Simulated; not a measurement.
Consider the ligand exchange at a Ge–C bond: `NC[CH2][GeH3]` + `N=C=S` → `S=C=[N][GeH3]` + `CCN`.

Isolated molecules relaxed with PBE0-D4/def2-TZVP; ΔE leaves out vibrations. CCSD(T)/CBS adds triple-zeta CCSD(T) − MP2 to the extrapolated MP2 energy (def2 sets, frozen cores). This one scheme is used for every species. For Ge outer-core shells are correlated without core-valence functions, which leaves a few kJ/mol of doubt a bond. Scalar relativity is left out up to krypton. Each species was taken in one conformer, which may not be the lowest.

`NC[CH2][GeH3]`:

```xyz
13

N    -1.920   -0.972    0.520
C    -0.972   -0.075   -0.126
C     0.425   -0.292    0.424
Ge    1.750    0.946   -0.317
H    -2.858   -0.813    0.172
H    -1.688   -1.936    0.311
H    -1.293    0.951    0.085
H    -0.950   -0.174   -1.224
H     0.413   -0.184    1.512
H     0.765   -1.311    0.208
H     3.133    0.689    0.307
H     1.859    0.769   -1.844
H     1.338    2.401   -0.027
```

`N=C=S`:

```xyz
4

N    -0.452   -0.684   -0.136
C     0.146    0.273    0.264
S     0.879    1.485    0.925
H    -0.573   -1.073   -1.053
```

`S=C=[N][GeH3]`:

```xyz
7

S    -0.256   -3.355   -0.347
C    -0.295   -1.784   -0.263
N    -0.360   -0.600   -0.218
Ge    0.141    1.122    0.143
H     1.566    1.299   -0.389
H    -0.861    2.017   -0.588
H     0.065    1.300    1.663
```

`CCN`:

```xyz
10

C    -0.322    0.837    0.588
C    -0.424   -0.399   -0.292
N     0.839   -0.997   -0.691
H    -1.311    1.228    0.846
H     0.230    1.634    0.082
H     0.201    0.610    1.522
H    -0.981   -0.157   -1.203
H    -1.010   -1.169    0.221
H     1.376   -1.264    0.126
H     1.402   -0.323   -1.198
```

```
        species  SCS-MP2/def2-QZVPP energy (Eh)
`NC[CH2][GeH3]`                     -2211.97994
        `N=C=S`                      -491.02630
`S=C=[N][GeH3]`                     -2568.09630
          `CCN`                      -134.93884
```

Problem. Work out ΔE.

Solution. ΔE = (-2568.09630) + (-134.93884) − (-2211.97994) − (-491.02630) = -0.02890 Eh = -18.1 kcal/mol. CCSD(T)/CBS gives -15.8 kcal/mol.

Largest T1 diagnostic among the species: 0.019.

From PBE to PBE0 (25 % exact exchange), in def2-TZVPP and without D4, ΔE moves by −1.5 kcal/mol. In def2-TZVPP, CCSD(T) changes the Hartree–Fock value by +7.0 kcal/mol (the triples alone add +0.9 kcal/mol) and MP2 changes it by +6.4 kcal/mol.

Wall times of runs on species here (4 to 13 atoms): PBE0-D4/def2-TZVPP single point (4 runs), 1.2 to 3.6 s each on 2 to 4 threads; CCSD(T)/def2-TZVPP single point (4 runs), 8.1 s to 3.4 min each on 2 to 4 threads, plus one NVIDIA H100 GPU for one of the runs; MP2/def2-QZVPP single point (2 runs), 8.5 to 25 s each on 2 to 4 threads; PBE0-D4/def2-TZVP relaxation (4 runs), 7.5 to 68 s each on 2 to 4 threads; CCSD(T)/def2-QZVPP single point (2 runs), 23 to 33 s each on one NVIDIA H100 GPU, with 2 threads; PBE0-D4/def2-TZVP vibrational analysis (3 runs), 20 s to 2.2 min each on 2 threads. They ran on AMD EPYC 7R13 or Arm Neoverse V2 (where recorded). Some hosts and some GPUs were shared, and the program was a development build.
